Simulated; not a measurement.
The numbers below are computed, except where a source is named.
All-electron atom: Pa LXX in [Ar] 3d4. Code: a radial shooting solver on a logarithmic mesh with Libxc functionals. Model: scalar-relativistic Kohn-Sham, exchange-only LDA, spin-polarised, spherical densities, point nucleus; open shells are filled with parallel spins first (spin-orbit coupling, left out, can overturn this in heavy ions).

Normalised radial functions P(r) = r R(r), r in bohr:

| r | 3d down |
|---|---|
| 0.001572 | 0.0004 |
| 0.001983 | 0.0007 |
| 0.002521 | 0.0013 |
| 0.003179 | 0.0023 |
| 0.004009 | 0.0043 |
| 0.005056 | 0.0079 |
| 0.006377 | 0.0144 |
| 0.008106 | 0.0269 |
| 0.01022 | 0.0485 |
| 0.01289 | 0.0865 |
| 0.01626 | 0.1518 |
| 0.0205 | 0.2606 |
| 0.02586 | 0.4347 |
| 0.03287 | 0.7104 |
| 0.04146 | 1.0898 |
| 0.05228 | 1.5775 |
| 0.06593 | 2.1237 |
| 0.08315 | 2.6119 |
| 0.1049 | 2.8709 |
| 0.1333 | 2.7317 |
| 0.1681 | 2.1782 |
| 0.212 | 1.3934 |
| 0.2674 | 0.6751 |
| 0.3372 | 0.2302 |
| 0.4252 | 0.0504 |
| 0.5406 | 0.0058 |
| 0.6817 | 0.0003 |
| 0.8597 | 0.0000 |

3d down (empty): eigenvalue -8196.6 eV, 0 radial nodes, <r> = 0.131 bohr, 90 % of the charge inside 0.200 bohr.

Time and hardware: the run behind this needed 0.15 s of wall time on one thread (processor not recorded).
